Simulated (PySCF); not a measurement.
**Computed properties of CH8N2Si3, SMILES N[Si@@H]1N=C([SiH3])[SiH2]1**

CH₈N₂Si₃, SMILES N[Si@@H]1N=C([SiH3])[SiH2]1. The structure is a stationary point at B3LYP-D3(BJ)/def2-SVP. The structure was generated by enumeration; whether it is a known compound was not checked. One conformer was computed; it need not be the lowest. All values are computed for the isolated molecule unless a solvent is named; none is compared with measurement here.

**Structure.** All 36 harmonic modes at B3LYP-D3(BJ)/def2-SVP (PySCF) are real, so it is a minimum. With heavy atoms numbered as in [NH2:1][Si@@H:2]1[N:3]=[C:4]([SiH3:5])[SiH2:6]1, the shortest bond between them is N3–C4 at 1.297 Å and the longest Si2–Si6 at 2.355 Å.

**Vibrations.** The strongest infrared lines (harmonic, unscaled, degenerate partners summed) lie at 913 cm⁻¹ (471 km/mol, H 75 %, Si 14 %, N 8 %), 800 cm⁻¹ (160 km/mol, H 76 %, Si 14 %, N 9 %), 2227 cm⁻¹ (137 km/mol, H 97 %). The softest mode is at 32 cm⁻¹ and the zero-point energy is 54.4 kcal/mol.

**Electronic structure.** M06-2X/def2-TZVP (PySCF) places the frontier levels at -7.37 and -0.36 eV, a gap of 7.01 eV, and gives a dipole moment of 1.74 D and a mean polarisability of 106.7 bohr³. PBE/def2-TZVP (PySCF) at the same geometry gives -5.02 and -2.44 eV, so its gap is 4.43 eV narrower. An orbital gap is neither the optical nor the fundamental gap.

**Excitations.** TDDFT-M06-2X/def2-SVPD (PySCF) has S1 at 2.76 eV (449 nm, f = 0.000, dark); the most intense of the 10 singlets computed lies at 6.37 eV (f = 0.09). T1 (TDA) is at 2.32 eV. TDDFT-PBE/def2-SVPD (PySCF) puts S1 at 2.87 eV.

**NMR.** GIAO shifts at B3LYP/pcSseg-1 (PySCF) (non-relativistic, atoms alike by connectivity averaged): ¹³C at 250.7 ppm against TMS; ¹H from 1.9 to 5.8 ppm against TMS; ²⁹Si from -75.1 to -9.1 ppm against TMS.

**Solvation.** SMD-M06-2X/def2-SVP (PySCF) gives -0.7 kcal/mol in water, -1.3 kcal/mol in n-hexane, -4.2 kcal/mol in 2-propanol (1 M in both phases, gas-phase geometry); of these solvents 2-propanol holds the molecule best.
